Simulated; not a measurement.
**One elementary step**

Start structure (CH$_{9}$NSn, singlet), relaxed at PBE0-D4/def2-TZVP:

```csv
atom,x (Å),y (Å),z (Å)
Sn1,-1.5849,1.0729,-0.6456
H2,-0.1468,1.9834,-0.5520
H3,-1.3686,-0.3892,-1.4947
H4,-2.3234,0.8473,0.8728
H5,-2.6865,2.0130,-1.5840
H6,0.6695,-0.0643,1.7538
N7,0.3965,-0.5667,0.9186
C8,1.5458,-0.8246,0.0662
H9,-0.0337,-1.4320,1.2198
H10,1.9736,0.1268,-0.2571
H11,1.2155,-1.3509,-0.8319
H12,2.3432,-1.4157,0.5344
```

The step: CH₅N ([CH3][NH2]) + SnH₄ → CH₇NSn ([CH3][NH][SnH3]) + H₂; bonds formed: Sn1–N7, H2–H6; bonds broken: Sn1–H2, H6–N7. Basis: def2-TZVPP and def2-QZVPP; cores frozen in the correlated methods. Filled d shells of the heavier atoms are correlated. Core potentials replace the inner electrons of the atoms past krypton. The def2 sets are not built for correlating such inner shells, so the correlated values are less sure here. Extrapolation: Hartree–Fock as exp(−7.88 √X), correlation as X^−2.97. Energies below are by CCSD(T) at an estimated basis limit (MP2 extrapolated from triple and quadruple zeta, plus CCSD(T) − MP2 in triple zeta).

What are the electronic barrier and the energy of the step, from the start structure to the end structure? (An estimate is asked for; the value comes from the calculation.)

The calculation gives: Barrier 1.899 eV; step energy 0.434 eV (uphill); reverse barrier, their difference, 1.466 eV. Barrier and step energy count from the start structure, the reverse barrier from the end structure.

The saddle point: One imaginary mode of 1425i cm⁻¹.
```tsv
pair	start (Å)	saddle (Å)	end (Å)
Sn1–N7	3.01	2.18	2.03
H2–H6	3.19	1.09	0.75
Sn1–H2	1.70	2.26	4.55
H6–N7	1.01	1.25	2.56
```

Zero-point energy (harmonic, PBE0-D4): ZPE is 2.513 eV at the start and 2.365 eV at the saddle, so the barrier goes from 1.899 to 1.752 eV.

T1 diagnostic: at most 0.014.

Labels in which every atom is bracketed show which atoms are joined, not bond orders.

For scale, one of the runs: CCSD(T)/def2-TZVPP, 238 basis functions, launched by `dft run in.yaml --threads 4 --pin off --events-out ev --progress --plain --max-ram 9574MiB`. Time: 2.8 min of wall clock on 4 CPU threads of an Intel Xeon; the host was shared. Peak host memory: 5 GiB.
